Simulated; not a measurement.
Rn7+, 79 electrons, occupied as [Kr] 4d10 4f14 5s1 5p6 5d10 6s2 (not the ground configuration).

Method: scalar-relativistic Kohn-Sham, r2SCAN, spin-polarised, spherical densities, finite nucleus; open shells are filled with parallel spins first (spin-orbit coupling, left out, can overturn this in heavy ions); meta-GGA in the generalised Kohn-Sham scheme; Fermi nuclear charge, rms radius 5.6915 fm; computed with a radial shooting solver on a logarithmic mesh with Libxc functionals.

Energy parts (eV):
total: -640334.98
kinetic: 733807.96
electron-nucleus: -1598471.20
Hartree: 235661.86
exchange-correlation: -11333.61

Orbitals (lengths in bohr, moments of r in powers of bohr; r(90%) holds 90 % of the orbital's charge):
orbital  occ.  eigenvalue (eV)       <r^4>      <r^2>  r(90%)
1s up       1        -98770.69   2.787e-07  0.0003153  0.0277
1s down     1        -98770.41   2.787e-07  0.0003153  0.0277
2s up       1        -18100.86  0.00003937   0.004751  0.0985
2s down     1        -18100.68  0.00003937   0.004751  0.0985
2p up       3        -15366.09  0.00003380   0.004119  0.0948
2p down     3        -15365.91  0.00003380   0.004119  0.0948
3s up       1        -4527.147    0.001397    0.03043   0.239
3s down     1        -4526.973    0.001397    0.03043   0.239
3p up       3        -3750.728    0.001598    0.03193   0.248
3p down     3        -3750.541    0.001598    0.03193   0.248
3d up       5        -3004.037    0.001231    0.02653   0.233
3d down     5        -3003.824    0.001231    0.02653   0.233
4s up       1        -1162.070     0.02944     0.1433   0.510
4s down     1        -1161.627     0.02940     0.1432   0.510
4p up       3        -906.7298     0.03985     0.1649   0.551
4p down     3        -906.2833     0.03975     0.1647   0.550
4d up       5        -624.4274     0.05193     0.1827   0.590
4d down     5        -623.8962     0.05171     0.1824   0.590
4f up       7        -317.2820     0.07061     0.1950   0.636
4f down     7        -316.6904     0.07013     0.1944   0.635
5s up       1        -300.4249      0.6024     0.6536    1.08
5s down     0        -298.2078      0.6083     0.6562    1.08
5p up       3        -224.6734      0.9819     0.8268    1.22
5p down     3        -222.9051      0.9966     0.8325    1.23
5d up       5        -138.4465       2.143      1.192    1.49
5d down     5        -137.3811       2.189      1.204    1.50
6s up       1        -101.1588       11.55      2.897    2.26
6s down     1        -100.9994       11.61      2.904    2.27

The highest occupied level is 6s down at -101.00 eV. The configuration is held as typed, so some empty levels lie below it. The density falls to 0.001 e/bohr^3 at r = 2.88 bohr.

The run behind this took 0.33 s (wall time) on one thread (processor not recorded).
